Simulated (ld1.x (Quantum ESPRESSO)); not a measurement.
# Scattering properties, TM potential for Pu (Z = 94)

plutonium (Pu), norm-conserving Troullier–Martins (Kleinman–Bylander form), made with ld1.x (Quantum ESPRESSO) 7.5 (PW91, fully relativistic). Core [Rn], reference 5f6 6d0 7s0 7p0 (charge +2). Waves: 7p (bound, empty): rc 3.30 bohr; 6d (bound, empty): rc 3.75 bohr; 5f (bound): rc 1.40 bohr; 7s (bound, empty): rc 3.00 bohr. Local part: the s channel. Core correction: Bessel-smoothed model core inside 1.25 bohr.

Open shells are filled in proportion to 2j + 1 (rel_dist='average').

The phase is arctan(r·u′/u) with u = r·R(r), unwrapped; energies in Ry, scanned from -3 to 5 Ry. A pole is an energy at which the radial function vanishes at the test radius. The pseudo phase is shifted by a multiple of π to meet the all-electron one at the reference energy, and phase errors are pseudo minus all-electron; the curves can meet again beyond the range given. Levels narrower than the energy grid can be missing from the lists of poles.

```
channel  radius (bohr)  reference energy (Ry)  poles, all-electron      poles, pseudo  unbroken range about the reference energy with phases within 0.05 rad  phase error 1 Ry above the reference energy (rad)
      s           4.06                  -1.08          -0.45, 3.40  -0.47, 1.97, 4.88                                                              below 0.3                                             -0.018
   p1/2           4.06                  -0.81           0.19, 4.21         0.11, 3.48                                                              below 0.6                                             -0.023
   p3/2           4.06                  -0.71    -2.43, 0.66, 4.93         0.33, 3.85                                                            -2.2 to 0.0                                             -0.066
   d3/2           4.06                  -1.00          -0.79, 2.05        -0.78, 2.51                                                              below 0.0                                             +0.045
   d5/2           4.06                  -0.95          -0.70, 2.18        -0.70, 2.61                                                              below 0.1                                             +0.035
   f5/2           4.06                  -1.16    -1.14, 1.11, 4.50        -1.14, 1.83                                                             below -0.5                                             +0.233
   f7/2           4.06                  -1.08    -1.06, 1.14, 4.55        -1.06, 1.86                                                             below -0.5                                             +0.320
```

Note: ghost state, extra bound levels that the all-electron valence spectrum of the same l lacks: p3/2 at -199.7 eV. A true bound ghost makes a file unfit for plane-wave use.

Phases in the f7/2 channel:

| E (Ry) | all-electron | pseudo |
| --- | --- | --- |
| -3.00 | 1.416 | 1.417 |
| -2.52 | 1.399 | 1.400 |
| -2.04 | 1.375 | 1.376 |
| -1.56 | 1.333 | 1.336 |
| -1.08 | -1.262 | -1.263 |
| -0.60 | -1.949 | -1.921 |
| -0.12 | -2.502 | -2.248 |
| 0.36 | -4.280 | -3.756 |
| 0.84 | -4.628 | -4.461 |
| 1.32 | -4.752 | -4.626 |
| 1.80 | -4.861 | -4.705 |
| 2.28 | -5.105 | -4.760 |
| 2.76 | -6.942 | -4.816 |
| 3.24 | -7.637 | -4.895 |
| 3.72 | -7.763 | -5.081 |
| 4.20 | -7.823 | -6.189 |
| 4.68 | -7.864 | -7.481 |

The phases are scanned on a grid, which can step over a narrow ghost, so a range of agreement may be shorter than given.

The calculation behind this took 4 s (wall time) on one thread (processor not recorded).
